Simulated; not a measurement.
Program: an electronic-structure code.

Input:

```yaml
crystal:
  periodic: [false, false, false]
  atoms:
    - { symbol: Si, position_ang: [-0.2968, 2.1984, 0.1623] }
    - { symbol: "N", position_ang: [-0.5976, 0.5634, 0.0086] }
    - { symbol: P, position_ang: [0.6966, -0.3613, 0.5453] }
    - { symbol: Si, position_ang: [0.3456, -2.4027, -0.2334] }
    - { symbol: H, position_ang: [-0.2201, 2.5837, 1.5683] }
    - { symbol: H, position_ang: [0.8589, 2.6581, -0.6191] }
    - { symbol: H, position_ang: [-1.5216, 2.9087, -0.3964] }
    - { symbol: H, position_ang: [-1.4115, 0.3509, 0.5034] }
    - { symbol: H, position_ang: [1.6945, -0.0035, -0.383] }
    - { symbol: H, position_ang: [1.4284, -3.301, 0.0776] }
    - { symbol: H, position_ang: [-0.9556, -2.9183, 0.4779] }
    - { symbol: H, position_ang: [0.0563, -2.3315, -1.6774] }
basis:
  gaussian: { orbitals: def2-SVP }
hamiltonian:
  xc: blyp
neb:
  order_check: false
  images: 5
  f_tol: 0.05
  max_iterations: 8
  final_atoms:
    - { symbol: Si, position_ang: [-0.2968, 2.1984, 0.1623] }
    - { symbol: "N", position_ang: [-0.5976, 0.5634, 0.0086] }
    - { symbol: P, position_ang: [0.6966, -0.3613, 0.5453] }
    - { symbol: Si, position_ang: [0.3456, -2.4027, -0.2334] }
    - { symbol: H, position_ang: [-0.2201, 2.5837, 1.5683] }
    - { symbol: H, position_ang: [0.8589, 2.6581, -0.6191] }
    - { symbol: H, position_ang: [-0.88129, 0.78479, -0.96716] }
    - { symbol: H, position_ang: [-1.4115, 0.3509, 0.5034] }
    - { symbol: H, position_ang: [1.6945, -0.0035, -0.383] }
    - { symbol: H, position_ang: [1.4284, -3.301, 0.0776] }
    - { symbol: H, position_ang: [-0.9556, -2.9183, 0.4779] }
    - { symbol: H, position_ang: [0.0563, -2.3315, -1.6774] }
  initial_path: idpp
  optimiser: cg
```

Run as:

```bash
$ dft run input.yaml --threads 2 --pin off --max-ram 3072MiB --backend cpu --events-out ev --progress --plain --runs-dir out
```

Q: What does the program answer?

A: The program refused the input.

```
Error: YAML parse error: error: line 39 column 14: unknown variant `cg`, expected one of quadratic_models, fire, lbfgs
  --> <input>:39:14
   |
37 |     - { symbol: H, position_ang: [0.0563, -2.3315, -1.6774] }
38 |   initial_path: idpp
39 |   optimiser: cg
   |              ^ unknown variant `cg`, expected one of quadratic_models, fire, lbfgs
```

The BLYP/def2-SVP path search behind this (12 atoms in its input) lasted 0.01 s of wall time on 2 threads of AMD EPYC 9R45 (Zen 5). The host was shared with other jobs. The program was a development build.
